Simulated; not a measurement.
The same group exchange along the group F, Cl, Br, I.

Gas-phase electronic energies from the program, PBE0-D4/def2-TZVP geometries. CBS: MP2 limit from def2 TZ/QZ plus the TZ coupled-cluster correction, frozen cores. This one scheme is used for every species. DFT in def2-TZVPP. B3LYP here is the variant with VWN-RPA as its local correlation; programs differ in this. def2 core potentials past Kr. For Br, I outer-core shells are correlated without core-valence functions, which leaves a few kJ/mol of doubt a bond. Scalar relativity is left out up to krypton. One conformer a species, not always the lowest.

```json
{"reaction": "`O[SiH](F)S` + `C=CCS` → `O[SiH](S)S` + `C=CCF`", "B3LYP-D4 (eV)": "1.19"}
{"reaction": "`O[SiH](S)Cl` + `C=CCS` → `O[SiH](S)S` + `C=CCCl`", "B3LYP-D4 (eV)": "0.50"}
{"reaction": "`O[SiH](S)Br` + `C=CCS` → `O[SiH](S)S` + `C=CCBr`", "B3LYP-D4 (eV)": "0.33"}
{"reaction": "`O[SiH](S)I` + `C=CCS` → `O[SiH](S)S` + `C=CCI`", "B3LYP-D4 (eV)": "0.09"}
```

Task: Give the CCSD(T)/CBS values in the same order. (Estimate.)

Result: the program gave: 1.28, 0.52, 0.36, 0.10 eV.

Largest T1 diagnostic: 0.012, for `O[SiH](F)S`.

Wall times of runs on species here (7 to 10 atoms): PBE0-D4/def2-TZVPP single point (10 runs), 1.6 to 4.2 s each; PBE0-D4/def2-TZVP vibrational analysis (9 runs), 61 s to 1.8 min each. They ran on 2 to 4 threads of various AMD EPYC, Arm Neoverse and Intel Xeon processors (where recorded). Some hosts were shared with other jobs. The program was a development build.
